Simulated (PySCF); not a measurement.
CH₃O, doublet, at a GFN2-xTB geometry.

The PySCF input:
```python
from pyscf import gto, scf, ci

mol = gto.M(
    atom='''
C    -0.541170    0.053534    0.000832
O     0.761767   -0.095889   -0.019756
H    -0.928677   -0.037737    1.042770
H    -0.817061    1.110293   -0.225599
H    -1.101380   -0.626646   -0.664113
''',
    basis='sto-3g',
    charge=0,
    spin=1,
    verbose=4,
)

mf = scf.UHF(mol)
mf.kernel()

myci = ci.CISD(mf)
myci.kernel()
print('E(CISD) = %.10f' % myci.e_tot)
```

Q: Predict the number of basis functions from PySCF with CISD/STO-3G.

A: 13

Q: What is the computed SCF-reference HOMO energy (CISD/STO-3G)?

A: -9.11 eV

Q: Predict the SCF-reference dipole moment from CISD/STO-3G.

A: 1.28 D

Q: Predict the nuclear repulsion energy from CISD/STO-3G.

A: 35.1392 Eh

Q: Give the SCF-reference Mulliken (on the basis functions themselves) charges in atom order at the level CISD/STO-3G.

A: C1 -0.07, O2 -0.13, H3 0.07, H4 0.07, H5 0.05

These values belong to the state on which the SCF converged, which isn't shown to be the lowest.
